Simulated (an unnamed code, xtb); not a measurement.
Molecule: SeCl2, net charge 0, triplet state (an excited state; the ground state is a singlet). 
Structure (B3LYP-D3(BJ)/def2-TZVP (unnamed code) minimum search):
```
Se
Cl 1 2.2827
Cl 1 2.2827 2 151.67
```
Charge 0, spin multiplicity 3.

Harmonic wavenumbers from GFN2-xTB (xtb, at its own minimum, a different structure: Cs, much more bent, with one short and one long Se–Cl bond), cm⁻¹: 87, 237, 401.

Give the harmonic wavenumbers at B3LYP-D3(BJ)/def2-TZVP (unnamed code, finite differences of forces, unscaled).

100, 298, 322 cm⁻¹. Zero-point energy 1.0 kcal/mol.

From these and the geometry, give the ideal-gas thermochemistry at 298.15 K and 1 atm (rigid rotor, harmonic oscillator).

Point group C2v, rotational symmetry number 2. Rotational constants 43.35, 1.455, 1.408 GHz. S(trans) 40.92, S(rot) 24.32, S(vib) 6.19, S(elec, spin only) 2.18, S 73.6 cal/(mol K). H(298) - H(0) 3.34 kcal/mol; G - E(el) -17.6 kcal/mol.
